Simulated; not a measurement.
The same hydrogenolysis along the group O, S, Se.

Gas-phase electronic energies from the program, PBE0-D4/def2-TZVP geometries. CBS: MP2 limit from def2 TZ/QZ plus the TZ coupled-cluster correction, frozen cores. This one scheme is used for every species. DFT in def2-TZVPP. For Se outer-core shells are correlated without core-valence functions, which leaves a few kJ/mol of doubt a bond. Scalar relativity is left out up to krypton. One conformer a species, not always the lowest.

```
                                  reaction  CCSD(T)/CBS(def2) (kJ/mol)
       `BO[SiH2]C` + H₂ → `C[SiH3]` + `BO`                           ?
       `BS[SiH2]C` + H₂ → `C[SiH3]` + `BS`                          36
`B[Se][SiH2]C` + H₂ → `C[SiH3]` + `B[SeH]`                          44
```

(1) Fill in the missing values. (An estimate is asked.)

Largest T1 diagnostic: 0.015, for `BS`.

## Answers

(1) Computed: `BO[SiH2]C` + H₂ → `C[SiH3]` + `BO`: +70.8 kJ/mol.

Wall times of runs on species here: PBE0-D4/def2-TZVP vibrational analysis (7 runs), 0.15 s to 2.4 min each. They ran on 2 to 4 threads of various AMD EPYC, Arm Neoverse and Intel Xeon processors (where recorded). Some shared hosts; development build.
